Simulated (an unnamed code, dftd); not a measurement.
System: C$_{3}$H$_{8}$S, charge 0, singlet. C3H8S (propane-2-thiol, SMILES CC(C)S).
B3LYP-D3(BJ)/def2-TZVP minimum from the unnamed code:
```
C
H 1 1.0932
C 1 1.5240 2 109.03
H 3 1.0892 1 111.32 2 -57.57
H 3 1.0925 4 108.08 1 121.64
H 3 1.0935 4 108.61 5 116.70
C 1 1.5240 2 109.03 3 123.02
H 7 1.0892 1 111.32 2 57.57
H 7 1.0925 8 108.08 1 -121.64
H 7 1.0935 8 108.61 9 -116.70
S 1 1.8398 2 102.10 3 -118.49
H 11 1.3447 1 96.42 2 180.00
```

Quantity: enthalpy of formation at 298 K (by atomisation, with harmonic B3LYP-D3(BJ) thermal terms and the atoms' measured values of the G2/97 table; no spin-orbit terms), in kcal/mol. Radicals and triplets start from unrestricted determinants; spin-orbit coupling is neglected. Cores are frozen in correlated methods. Rows without X2C or -DK are non-relativistic. CBS(X,Y): correlation extrapolated as X^-3, Hartree-Fock from the larger set. A bracket is a step between two methods taken in the basis named. The functionals are non-relativistic, so their misses hold any scalar relativity. Double hybrids freeze cores in their MP2 part. 'core' is core correlation in cc-pwCVTZ (1s frozen past Ne), 'X2C' scalar relativity in cc-pVTZ-DK, both at CCSD(T). For partners of very few electrons the exact lower level stands in for a higher one.

Measured: -18.2 kcal/mol, -76.2 kJ/mol (CRC Handbook, as tabulated in the package chemicals); atomic spin-orbit terms, which the calculations lack, would raise the computed values.

```
level                                                                                        program  enthalpy of formation at 298 K (kcal/mol)  error against that value
------------------------------------------------------------------------------------  --------------  -----------------------------------------  ------------------------
HF/cc-pV(Q+d)Z                                                                               unnamed                                      247.6                     265.8
CAM-B3LYP/def2-TZVPD                                                                         unnamed                                      -15.2                       3.0
B2GP-PLYP-D4/def2-TZVPD                                                              unnamed + dftd4                                       -2.6                      15.6
MP2/cc-pV(Q+d)Z                                                                              unnamed                                      -16.0                       2.2
CCSDT(Q)/cc-pV(D+d)Z                                                                         unnamed                                       53.5                      71.7
CCSD(T)/CBS(cc-pV(T+d)Z,cc-pV(Q+d)Z) + [CCSDT(Q) - CCSD(T)]/cc-pV(D+d)Z + core + X2C         unnamed                                      -21.1                      -2.9
```

The highest level lies far from the tabulated value, which was not checked at its source: another state or conformer, missing terms or a fault of the table are possible.
